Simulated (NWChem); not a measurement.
System: C4H12Al2Cl2; SMILES of its parts [CH3][Al]([CH3])[Cl].[CH3][Al]([CH3])[Cl]

Here is an NWChem input.

```
start job
memory heap 200 mb stack 900 mb global 1100 mb
geometry units angstroms noautoz
  Al     0.000000     0.000000     1.655203
  Al     0.000000     0.000000    -1.655252
  Cl     1.663923    -0.001720    -0.000021
  C      0.001703     1.761931     2.503503
  H     -0.892748     1.897074     3.148021
  H      0.004240     2.581839     1.756486
  H      0.894604     1.894074     3.150776
  C     -0.001703    -1.761931     2.503503
  H     -0.894604    -1.894074     3.150776
  H      0.892748    -1.897074     3.148021
  H     -0.004240    -2.581839     1.756486
  Cl    -1.663923     0.001720    -0.000021
  C      0.001945     1.761935    -2.503541
  H     -0.890656     1.895911    -3.150852
  H      0.896699     1.895257    -3.148017
  H      0.001048     2.581838    -1.756515
  C     -0.001945    -1.761935    -2.503541
  H     -0.896699    -1.895257    -3.148017
  H     -0.001048    -2.581838    -1.756515
  H      0.890656    -1.895911    -3.150852
end
basis spherical
  Al library 6-31+g*
  Cl library 6-31+g*
  C library 6-31+g*
  H library 6-31+g*
end
dft
  xc b3lyp
  iterations 150
  semidirect filesize 400000000
  vectors input atomic output neutral.movecs
end
task dft energy
charge 1
dft
  odft
  mult 2
  vectors input atomic output cation.movecs
end
task dft energy
charge -1
dft
  odft
  mult 2
  vectors input atomic output anion.movecs
end
task dft energy
```

NWChem printed, in part:

```
             Northwest Computational Chemistry Package (NWChem) 7.3.0
             --------------------------------------------------------

 D2H symmetry detected

                             Geometry "geometry" -> ""
                             -------------------------

 Output coordinates in angstroms (scale by  1.889725989 to convert to a.u.)

  No.       Tag          Charge          X              Y              Z
 ---- ---------------- ---------- -------------- -------------- --------------
    1 Al                  13.0000     0.00000000     1.65522750     0.00000000
    2 Al                  13.0000     0.00000000    -1.65522750     0.00000000
    3 Cl                  17.0000     0.00000000     0.00000000     1.66392389
    4 C                    6.0000     1.76193394     2.50352200     0.00000000
    5 H                    1.0000     1.89558003     3.14941650    -0.89367721
    6 H                    1.0000     2.58183985     1.75650050     0.00000000
    7 H                    1.0000     1.89558003     3.14941650     0.89367721
    8 C                    6.0000    -1.76193394     2.50352200     0.00000000
    9 H                    1.0000    -1.89558003     3.14941650    -0.89367721
   10 H                    1.0000    -1.89558003     3.14941650     0.89367721
   11 H                    1.0000    -2.58183985     1.75650050     0.00000000
   12 Cl                  17.0000     0.00000000     0.00000000    -1.66392389
   13 C                    6.0000     1.76193394    -2.50352200     0.00000000
   14 H                    1.0000     1.89558003    -3.14941650    -0.89367721
   15 H                    1.0000     1.89558003    -3.14941650     0.89367721
   16 H                    1.0000     2.58183985    -1.75650050     0.00000000
   17 C                    6.0000    -1.76193394    -2.50352200     0.00000000
   18 H                    1.0000    -1.89558003    -3.14941650    -0.89367721
   19 H                    1.0000    -2.58183985    -1.75650050     0.00000000
   20 H                    1.0000    -1.89558003    -3.14941650     0.89367721

 Effective nuclear repulsion energy (a.u.)     712.2918916276

      Symmetry information
      --------------------

 Group name             D2h
 Group number             26
 Group order               8
 No. of unique centers     5

                                 NWChem DFT Module
                                 -----------------

 Summary of "ao basis" -> "ao basis" (spherical)
 ------------------------------------------------------------------------------
       Tag                 Description            Shells   Functions and Types
 ---------------- ------------------------------  ------  ---------------------
 Al                         6-31+g*                 10       22   5s4p1d
 Cl                         6-31+g*                 10       22   5s4p1d
 C                          6-31+g*                  8       18   4s3p1d
 H                          6-31+g*                  2        2   2s

      Symmetry analysis of basis
      --------------------------

        ag         39
        au          9
        b1g        23
        b1u        23
        b2g        13
        b2u        33
        b3g        17
        b3u        27

            General Information
            -------------------
          SCF calculation type: DFT
          Wavefunction type:  closed shell.
          No. of atoms     :    20
          No. of electrons :    96
           Alpha electrons :    48
            Beta electrons :    48
          Charge           :     0
          Spin multiplicity:     1
          Use of symmetry is: on ; symmetry adaption is: on
          Maximum number of iterations: 150
          AO basis - number of functions:   184
                     number of shells:    96
          Convergence on energy requested:  1.00D-06
          Convergence on density requested:  1.00D-05
          Convergence on gradient requested:  5.00D-04

              XC Information
              --------------
                         B3LYP Method XC Potential
                     Hartree-Fock (Exact) Exchange  0.200
                        Slater Exchange Functional  0.800 local
                    Becke 1988 Exchange Functional  0.720 non-local
              Lee-Yang-Parr Correlation Functional  0.810
                  VWN I RPA Correlation Functional  0.190 local

             Grid Information
             ----------------
          Grid used for XC integration:  medium
          Radial quadrature: Mura-Knowles
          Angular quadrature: Lebedev.
          Tag              B.-S. Rad. Rad. Pts. Rad. Cut. Ang. Pts.
          ---              ---------- --------- --------- ---------
          Al                  1.25       88          15.0       590
          Cl                  1.00       88          13.0       590
          C                   0.70       49          17.0       434
          H                   0.35       45          17.0       434
          Grid pruning is: on
          Number of quadrature shells:   315
          Spatial weights used:  Erf1

      Superposition of Atomic Density Guess
      -------------------------------------

 Sum of atomic energies:       -1559.25294588

      Non-variational initial energy
      ------------------------------

 Total energy =   -1562.730480
 1-e energy   =   -3570.359678
 2-e energy   =    1295.337306
 HOMO         =      -0.330392
 LUMO         =      -0.002876

      Symmetry analysis of molecular orbitals - initial
      -------------------------------------------------

  Numbering of irreducible representations:

     1 ag          2 au          3 b1g         4 b1u         5 b2g
     6 b2u         7 b3g         8 b3u

  Orbital symmetries:

     1 ag          2 b1u         3 ag          4 b2u         5 ag
     6 b2u         7 b3u         8 b1g         9 ag         10 b1u
    11 ag         12 b2u        13 b3g        14 b1u        15 b3u
    16 b2g        17 ag         18 b2u        19 b3u        20 b1g
    21 ag         22 b2u        23 b3g        24 b1u        25 ag
    26 b2u        27 b3u        28 b1g        29 ag         30 b1u
    31 b2u        32 ag         33 b3g        34 b3u        35 ag
    36 b2u        37 b1u        38 b2g        39 au         40 b1g
    41 b3g        42 b3u        43 b1u        44 b2g        45 ag
    46 b2u        47 b1g        48 b3u        49 ag         50 b2u
    51 b3u        52 b1u        53 b1g        54 ag         55 b3g
    56 b2u        57 b1u        58 ag

------------------------------------------------------------
EAF file 0: "./job.aoints.0" size=85458944 bytes
------------------------------------------------------------
               write      read    awrite     aread      wait
               -----      ----    ------     -----      ----
     calls:      163         0         0         0         0
   data(b): 8.55e+07  0.00e+00  0.00e+00  0.00e+00
   time(s): 0.00e+00  0.00e+00  0.00e+00  0.00e+00  0.00e+00
rate(mb/s): 0.00e+00  0.00e+00
------------------------------------------------------------

   convergence    iter        energy       DeltaE   RMS-Dens  Diis-err
 ---------------- ----- ----------------- --------- --------- ---------
 d= 0,ls=0.0,diis     1  -1565.0518249214 -2.28D+03  8.81D-03  6.77D-01
 d= 0,ls=0.0,diis     2  -1565.1000150530 -4.82D-02  4.92D-03  1.83D-01
 d= 0,ls=0.0,diis     3  -1565.1179082929 -1.79D-02  1.41D-03  5.54D-02
 d= 0,ls=0.0,diis     4  -1565.1253841795 -7.48D-03  3.98D-04  9.84D-04
 d= 0,ls=0.0,diis     5  -1565.1255299948 -1.46D-04  3.98D-05  1.45D-05
  Resetting Diis
 d= 0,ls=0.0,diis     6  -1565.1255320936 -2.10D-06  8.89D-06  7.75D-07
 d= 0,ls=0.0,diis     7  -1565.1255322087 -1.15D-07  1.65D-06  9.02D-09

         Total DFT energy =    -1565.125532208667
      One electron energy =    -3578.184359314945
           Coulomb energy =     1420.958798630823
    Exchange-Corr. energy =     -120.191863152140
 Nuclear repulsion energy =      712.291891627595

 Numeric. integr. density =       96.000033682108

                  Occupations of the irreducible representations
                  ----------------------------------------------

                     irrep           alpha         beta
                     --------     --------     --------
                     ag               12.0         12.0
                     au                1.0          1.0
                     b1g               5.0          5.0
                     b1u               7.0          7.0
                     b2g               3.0          3.0
                     b2u               9.0          9.0
                     b3g               4.0          4.0
                     b3u               7.0          7.0

                       DFT Final Molecular Orbital Analysis
                       ------------------------------------

 Vector   46  Occ=2.000000D+00  E=-3.136945D-01  Symmetry=b2u
              MO Center= -1.5D-14,  6.7D-14,  3.1D-15, r^2= 7.8D+00
   Bfn.  Coefficient  Atom+Function         Bfn.  Coefficient  Atom+Function
  ----- ------------  ---------------      ----- ------------  ---------------
    52      0.303625   3 Cl py              122      0.303625  12 Cl py
     6     -0.191448   1 Al s                28      0.191448   2 Al s
    56      0.165293   3 Cl py              126      0.165293  12 Cl py
    69      0.156066   4 C  px               93     -0.156066   8 C  px
   139     -0.156066  13 C  px              163      0.156066  17 C  px

[...]
```

Level: B3LYP/6-31+G* (spherical d), vertical spin-unrestricted ions. All runs use the structure optimised with PBE-D3(BJ)/def2-SVP. Not confirmed as a minimum by frequencies.
